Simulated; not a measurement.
[Cu(II)A2B2]: gap (eV) at several levels, gas phase, relaxed structures. HOMO and LUMO are taken over both spins. Names give formal oxidation states. The structures are stationary points that may keep the symmetry of their start.

| species | state | geometry | PBE-D4/def2-SVP | r2SCAN-D4/def2-TZVP | PBE0-D4/def2-SVP | PBE0-D4/def2-TZVP |
| --- | --- | --- | --- | --- | --- | --- |
| cis-Cu(H2O)2Cl2 (CuCl2O2H4) | doublet | PBE-D4/def2-SVP | 0.88 | 1.47 | 3.71 | 3.88 |
| cis-Cu(NH3)2Cl2 (CuN2Cl2H6) | doublet | r2SCAN-D4/def2-SVP | 0.85 | 1.41 | 3.67 | 3.80 |
| CuBr2(NCMe)2 (C4H6Br2CuN2) | doublet | PBE-D4/def2-SVP | 0.62 | 0.92 | 2.61 | 2.70 |
| Cu(NH3)2(NCS)2 (C2H6CuN4S2) | doublet | r2SCAN-D4/def2-SVP | 0.57 | 0.89 | 2.44 | 2.48 |
| trans-Cu(OH)2(SMe2)2 (C4H14CuO2S2) | doublet | PBE-D4/def2-SVP | 0.73 | 1.25 | 3.55 | 3.60 |

(1) Estimate the column for PBE-D4/def2-TZVP.

(1) cis-Cu(H2O)2Cl2 (CuCl2O2H4) 0.90; cis-Cu(NH3)2Cl2 (CuN2Cl2H6) 0.85; CuBr2(NCMe)2 (C4H6Br2CuN2) 0.65; Cu(NH3)2(NCS)2 (C2H6CuN4S2) 0.57; trans-Cu(OH)2(SMe2)2 (C4H14CuO2S2) 0.73.

Over the 5 species that have every level, the mean is 0.73 at PBE-D4/def2-SVP, 0.74 at PBE-D4/def2-TZVP, 1.19 at r2SCAN-D4/def2-TZVP, 3.20 at PBE0-D4/def2-SVP, 3.29 at PBE0-D4/def2-TZVP. Orbital gaps grow with the share of exact exchange and aren't one observable across functionals.

Time and hardware: 42 timed runs behind this (inputs of 9 to 23 atoms) took 2.2 s to 3 min of wall time each (median 11 s), on 2 to 4 threads of various AMD EPYC and Arm Neoverse processors, plus one NVIDIA H100 GPU for 10 of the runs. The hosts and some GPUs were shared, and the program was a development build.
